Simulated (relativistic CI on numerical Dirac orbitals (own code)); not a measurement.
## Slater and spin-orbit integrals, Pu⁸⁸⁺

Method of calculation: Dirac-Coulomb-Breit CI, KLI orbitals optimised for each configuration, model QED, unscaled Slater integrals (own radial code, finite nucleus).

Slater integrals F^k, G^k are unscaled and averaged over j, outside the closed core 1s2; ζ comes from projecting the Hamiltonian with its Breit term on Σ l·s of the shell.

- 2s2 2p2: F^2(2p,2p) = 1.8646e+06, ζ(2p) = 2.4224e+07 cm⁻¹; <r>(2p) = 0.04916, <r^2>(2p) = 0.002988 (bohr units).
- 2s 2p3: F^2(2p,2p) = 1.8639e+06, G^1(2s,2p) = 2.074e+06, ζ(2p) = 2.4202e+07 cm⁻¹; <r>(2s) = 0.05315, <r^2>(2s) = 0.003408, <r>(2p) = 0.04918, <r^2>(2p) = 0.002991 (bohr units).
- 2p4: F^2(2p,2p) = 1.8623e+06, ζ(2p) = 2.4179e+07 cm⁻¹; <r>(2p) = 0.04923, <r^2>(2p) = 0.002996 (bohr units).

Averages of the first 10 configurations, taken without configuration mixing, which lowers the lowest level and can move excited configurations by several eV; other configurations of the list can lie among them:

```
Configuration  Parity  States  Average energy above the lowest level (eV)
      2s2 2p2    even      15                                      5966.9
       2s 2p3     odd      40                                      9432.0
          2p4    even      15                                     12983.9
    2s2 2p 3s     odd      12                                     21763.6
    2s2 2p 3p    even      36                                     22794.6
       2p3 3s     odd      40                                     28698.8
    2s2 2p 3d     odd      60                                     23525.3
       2p3 3p    even     120                                     29710.2
       2p3 3d     odd     200                                     30442.1
    2s 2p2 3s    even      60                                     25187.6
```

Timing: the run behind this needed 0.92 s of wall time on one thread (processor not recorded).
